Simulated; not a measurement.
Reactions of `O=CBBr`.

Program: an electronic-structure code. Geometries: PBE0-D4/def2-TZVP. ΔE: electronic, gas phase. CCSD(T)/CBS is the MP2 limit (def2-TZVPP, def2-QZVPP) plus CCSD(T) − MP2 in def2-TZVPP, frozen cores. This one scheme is used for every species. Elements past krypton have def2 core potentials. For Br, Sn outer-core shells are correlated without core-valence functions, which leaves a few kJ/mol of doubt a bond. Scalar relativity is left out up to krypton. One conformer a species, not always the lowest.

(1) Order these by ΔE at CCSD(T)/CBS, lowest first. (Estimate.)
A. `O=CBBr` + `OCC1CO1` → `O=COCC1CO1` + `BBr`
B. `O=CBBr` + `[NH2][AlH][OH]` → `BBr` + `[NH2][Al]([OH])[CH]=O`
C. `O=CBBr` + CH₃NH₂ → `CNBBr` + `C=O`
D. `O=CBBr` + `CO[Si]Cl` → `O=CBCl` + `CO[Si]Br`
E. `O=CBBr` + `[F][Sn][O][SiH3]` → `O=CBO[SiH3]` + `[F][Sn][Br]`
F. `O=CBBr` + `Cl[SiH2][O][SnH3]` → `Cl[SiH2]BBr` + `O=C[O][SnH3]`
G. `O=CBBr` + `COC1CO1` → `COBBr` + `O=CC1CO1`

Largest T1 diagnostic: 0.017, for `O=C[O][SnH3]`.

## Answers

(1) G (-192.9 kJ/mol), C (-159.3 kJ/mol), E (-112.2 kJ/mol), A (-48.5 kJ/mol), D (-5.9 kJ/mol), B (+7.9 kJ/mol), F (+72.2 kJ/mol).

Wall-clock times of runs on species here: PBE0-D4/def2-TZVP vibrational analysis (17 runs), 4 s to 4.5 min each. They ran on 2 to 4 threads of various AMD EPYC, Arm Neoverse and Intel Xeon processors (where recorded). Some shared hosts; development build.
